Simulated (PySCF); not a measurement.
Level of theory: delta-SCF UKS SCAN, pcX-2 on the ionised atom, pcseg-1 elsewhere, spin-free X2C (PySCF 2.14.0). Geometries: PBE0-D3(BJ)/def2-SVP; isolated species, one conformer each. Values against the vacuum level.

Problem. Rank by computed C 1s binding energy, lowest first.
A. C7 in `[F:1][B:2]([F:3])[SiH2:4][C:5]([F:6])=[C:7]([F:8])[F:9]`
B. C4 in `[BH3-:1][N+:2]#[C:3][CH2:4][C:5]([F:6])([F:7])[F:8]`
C. Carbon in `[NH]([AlH2-][S+](C)C)[SiH3]`
D. C3 in `[CH2:1]=[P@@:2]1([CH2:3][CH2:4][CH3:5])[CH:6]=[C:7]1[CH3:8]`

Solution. D (290.52 eV), C (291.85 eV), B (294.04 eV), A (295.68 eV).

The highest is bonded to 2 F and C (double bond), the lowest to C, 2 H and P; the range is 5.16 eV.

Problem. Rank by computed N 1s binding energy, lowest first.
A. Nitrogen in `B(O)(O)[SiH2]N`
B. Nitrogen in `C[S+](C)[AlH2-][NH][SiH3]`
C. Nitrogen in `[BH3-][N+]#CCC(F)(F)F`

Solution. B (403.09 eV), A (404.60 eV), C (407.39 eV).

From the lowest up, the atoms are bonded to: H, Si and Al (403.09); 2 H and Si (404.60); C (triple bond) and B (407.39).

Timing: 5 timed runs behind this (inputs of 11 to 21 atoms) took 45 s to 3.1 min of wall time each (median 84 s), on one thread of Arm Neoverse N1 or Arm Neoverse V1 (where recorded). Some hosts were shared with other jobs.
